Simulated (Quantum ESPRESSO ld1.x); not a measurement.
Species: Pa2+. Configuration: [Rn] 5f2 6d0.75 7d0.25 (fractional occupations, a model configuration). Calculated with ld1.x of Quantum ESPRESSO 7.5: Dirac Kohn-Sham, relativistic LDA (MacDonald-Vosko exchange, VWN5 correlation), spin-unpolarised, spherical densities, point nucleus; open shells are shared between the two j in proportion to 2j + 1.

Unscreened Slater integrals over Kohn-Sham orbitals (cm^-1). Large and small components are both included.

\begin{tabular}{lr}
integral & value \\ \hline
F0(7d5/2,7d5/2) & 28803 \\
F2(7d5/2,7d5/2) & 15794 \\
F4(7d5/2,7d5/2) & 10914 \\
F0(7d5/2,7d3/2) & 29087 \\
F2(7d5/2,7d3/2) & 15943 \\
G2(7d5/2,7d3/2) & 15913 \\
G4(7d5/2,7d3/2) & 10993 \\
F0(7d5/2,6d5/2) & 36052 \\
F2(7d5/2,6d5/2) & 9896.0 \\
F4(7d5/2,6d5/2) & 4725.9 \\
G0(7d5/2,6d5/2) & 2319.1 \\
G2(7d5/2,6d5/2) & 3150.5 \\
G4(7d5/2,6d5/2) & 2642.9 \\
F0(7d5/2,6d3/2) & 36230 \\
F2(7d5/2,6d3/2) & 9632.6 \\
G2(7d5/2,6d3/2) & 3184.9 \\
G4(7d5/2,6d3/2) & 2636.0 \\
F0(7d3/2,7d3/2) & 29384 \\
F2(7d3/2,7d3/2) & 16124 \\
F0(7d3/2,6d5/2) & 36645 \\
F2(7d3/2,6d5/2) & 10208 \\
G2(7d3/2,6d5/2) & 3127.4 \\
G4(7d3/2,6d5/2) & 2649.1 \\
F0(7d3/2,6d3/2) & 36825 \\
F2(7d3/2,6d3/2) & 9925.4 \\
G0(7d3/2,6d3/2) & 2312.0 \\
G2(7d3/2,6d3/2) & 3128.6 \\
F0(6d5/2,6d5/2) & 70527 \\
F2(6d5/2,6d5/2) & 37825 \\
F4(6d5/2,6d5/2) & 25328 \\
F0(6d5/2,6d3/2) & 71787 \\
F2(6d5/2,6d3/2) & 38437 \\
G2(6d5/2,6d3/2) & 38367 \\
G4(6d5/2,6d3/2) & 25695 \\
F0(6d3/2,6d3/2) & 73136 \\
F2(6d3/2,6d3/2) & 39193 \\
\end{tabular}

Cost: the calculation behind this took 1.3 s of wall time on one thread of Intel Xeon at 2.6 GHz. The host was shared, so the time is rough.
